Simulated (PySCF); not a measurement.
Isomers of C4H3F5O, one GFN2-xTB conformer each. Single-point energies are computed at PBE0/def2-SVPD (PySCF, gas phase, no added dispersion term), electronic only.

Task: Rank them by PBE0/def2-SVPD energy, lowest first (kJ/mol).
A. `[F:1][CH2:2][O:3]/[C:4]([F:5])=[CH:6]/[C:7]([F:8])([F:9])[F:10]` with F1–C2–O3–C4 180°, C2–O3–C4–F5 0°
B. `O1[C@@H](C(F)(F)C1)C(F)(F)F`
C. `[F:1][CH2:2][C:3]([F:4])([F:5])[C@@:6]1([F:7])[O:8][C@H:9]1[F:10]` with F1–C2–C3–F4 -84°, C2–C3–C6–F7 59°
D. `[F:1][CH:2]([F:3])[O:4]/[CH:5]=[CH:6]\[C:7]([F:8])([F:9])[F:10]` with F1–C2–O4–C5 100°, C2–O4–C5–C6 -175°
E. `[F:1][CH2:2][C:3]([F:4])([F:5])[C@@:6]1([F:7])[O:8][C@@H:9]1[F:10]` with F1–C2–C3–F4 -74°, C2–C3–C6–F7 53°

Result: D (0.0), B (21.6), A (34.9), E (85.6), C (91.9).

As drawn, the lowest has a C=C bond outside aromatic rings, which the highest lacks; the highest has a three-membered ring, which the lowest lacks. Neighbours about 10 kJ/mol apart or less (FCC(F)(F)[C@@]1(F)O[C@@H]1F and FCC(F)(F)[C@@]1(F)O[C@H]1F) can change places with a better method, another conformer or zero-point energy. FCC(F)(F)[C@@]1(F)O[C@@H]1F and FCC(F)(F)[C@@]1(F)O[C@H]1F are stereoisomers, 6.3 kJ/mol apart in the conformers taken. GFN2-xTB itself gives, in the same order: 0.0, 12.5, 7.8, 59.3, 56.5. Both levels put the same isomer lowest; measured from each level's own lowest isomer, the values differ by up to 35.4 kJ/mol (FCC(F)(F)[C@@]1(F)O[C@H]1F: 56.5 against 91.9).

Task: Which frontier levels, dipoles and rotational constants go with these structures?

Result: 
```csv
SMILES,"HOMO (eV, PBE0/def2-SVPD)",LUMO (eV),dipole (D),"A, B, C (MHz)"
FC(F)O/C=C\C(F)(F)F,-8.36,-1.03,4.36,"2993, 617.0, 604.4"
FC(F)(F)[C@H]1OCC1(F)F,-8.86,0.20,2.07,"2183, 1098, 963.7"
FCO/C(F)=C/C(F)(F)F,-7.90,-0.40,2.65,"3604, 554.3, 525.8"
FCC(F)(F)[C@@]1(F)O[C@@H]1F,-9.35,0.43,2.26,"1841, 1107, 971.3"
FCC(F)(F)[C@@]1(F)O[C@H]1F,-9.47,0.46,1.79,"1614, 1241, 1149"
```

Timing: 5 timed runs behind this (TDDFT PBE0/def2-SVPD; inputs of 13 atoms) took 1.9 to 2.1 min of wall time each (median 1.9 min), on one thread of Arm Neoverse N1. The hosts were shared with other jobs, which can slow a run.
